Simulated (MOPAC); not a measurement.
MOPAC input (PM7):

```
PM7 FORCE THERMO(298,298) PRECISE LET GEO-OK AUX(PRECISION=9) THREADS=1
F2Ge

Ge    0.00880507 1   -0.00500107 1    0.33854887 1
F     0.56421156 1    1.03668688 1   -0.66507252 1
F    -0.59880863 1   -1.01703651 1   -0.66516237 1
```

From the last part of the output:

```
     F    3   2.148155   0.215105   2.175828

          HEAT OF FORMATION =    -116.921070 KCALS/MOLE

          ZERO POINT ENERGY       1.720 KCAL/MOL

           NORMAL COORDINATE ANALYSIS (Total motion = 1 Angstrom)

   Root No.       1         2         3

                 1 A1      2 A1      1 B2

                 216.0     487.6     499.4

           1   -0.0879   -0.0953   -0.1266
           2   -0.1033   -0.1120    0.1077
           3    0.0000    0.0000   -0.0000
           4   -0.0955    0.4264    0.4169
           5    0.4215    0.0062   -0.0000
           6   -0.0000   -0.0000    0.0000
           7    0.4313   -0.0622    0.0667
           8   -0.0268    0.4219   -0.4115
           9    0.0000   -0.0000    0.0000

           MASS-WEIGHTED COORDINATE ANALYSIS (NORMAL COORDINATES)

   Root No.       1         2         3

                 1 A1      2 A1      1 B2

                 216.0     487.6     499.4

           1   -0.2579   -0.2789   -0.3676
           2   -0.3031   -0.3278    0.3127
           3    0.0000    0.0000   -0.0000
           4   -0.1433    0.6382    0.6193
           5    0.6327    0.0092   -0.0000
           6   -0.0000   -0.0000    0.0000
           7    0.6474   -0.0931    0.0991
           8   -0.0402    0.6315   -0.6113
           9    0.0000   -0.0000    0.0000

          DESCRIPTION OF VIBRATIONS

 VIBRATION          1    1A1         ATOM PAIR     ENERGY CONTRIBUTION    RADIAL
 FREQUENCY           215.98         Ge1 -- F 2         +50.0% ( 64.4%)      1.5%
 TRANSITION DIPOLE   1.4221         Ge1 -- F 3         +50.0% ( 64.4%)      1.5%
 TRAVEL (Ang.)       0.1911
 REDUCED MASS        8.5495
 EFFECTIVE MASS     27.7673
 FORCE CONSTANT      0.2350

 VIBRATION          2    2A1         ATOM PAIR     ENERGY CONTRIBUTION    RADIAL
 FREQUENCY           487.58         Ge1 -- F 2         +50.0% ( 71.9%)     88.1%
 TRANSITION DIPOLE   3.3582         Ge1 -- F 3         +50.0% ( 71.9%)     88.1%
 TRAVEL (Ang.)       0.1254
 REDUCED MASS        8.7963
 EFFECTIVE MASS     26.4103
 FORCE CONSTANT      1.2321

 VIBRATION          3    1B2         ATOM PAIR     ENERGY CONTRIBUTION    RADIAL
 FREQUENCY           499.39         Ge1 -- F 3         +50.0% ( 72.8%)     90.9%
 TRANSITION DIPOLE   3.4117         Ge1 -- F 2         +50.0% ( 72.8%)     90.9%
 TRAVEL (Ang.)       0.1190
 REDUCED MASS        9.5273
 EFFECTIVE MASS     28.3861
 FORCE CONSTANT      1.3999

      SYMMETRY NUMBER FOR POINT-GROUP C2v =  2

          SYSTEM IS A GROUND STATE

 F2Ge

          MOLECULE IS NOT LINEAR

          THERE ARE  3 GENUINE VIBRATIONS IN THIS SYSTEM
          THIS THERMODYNAMICS CALCULATION IS LIMITED TO
          MOLECULES WHICH HAVE NO INTERNAL ROTATIONS

                    CALCULATED THERMODYNAMIC PROPERTIES
                                          *
   TEMP. (K)   PARTITION FUNCTION   H.O.F.    ENTHALPY  HEAT CAPACITY ENTROPY
                                   KCAL/MOL   CAL/MOLE    CAL/K/MOL  CAL/K/MOL

 298.00  VIB.     0.1875D+01                   623.1726     4.3444     3.3400
         ROT.     0.1230D+05                   888.2803     2.9808    21.6951
         INT.     0.2306D+05                  1511.4529     7.3252    25.0351
         TRA.     0.1124D+28                  1480.4672     4.9680    40.0157
         TOT.                     -116.921    2991.9201    12.2932    65.0508

   *: NOTE: HEATS OF FORMATION ARE RELATIVE TO THE
            ELEMENTS IN THEIR STANDARD STATE AT 298K
              (=  Standard Enthalpy of Formation).

            Hvib:  Zero-point energy is not included.
                   frequencies of less than zero cm-1 are not included.
            Hrot = (3/2)RT
            Htra = (3/2)RT + pV = (5/2)RT

            Heat capacity is Cp, not Cv

          For more information, see: HTTP://OpenMOPAC.net/Manual/thermochemistry.html

           FORCE CONSTANT IN CARTESIAN COORDINATES (Millidynes/A)

    ATOM   CHEMICAL       X               Y               Z
   NUMBER   SYMBOL  FORCE CONSTANT  FORCE CONSTANT  FORCE CONSTANT

      1      Ge        2.364420        2.318775        0.000197
      2       F        2.165349        0.209436       -0.000155
      3       F        0.269556        2.105228       -0.000155

 **********************
 *                    *
 * JOB ENDED NORMALLY *
 *                    *
 **********************

 == MOPAC DONE ==
```
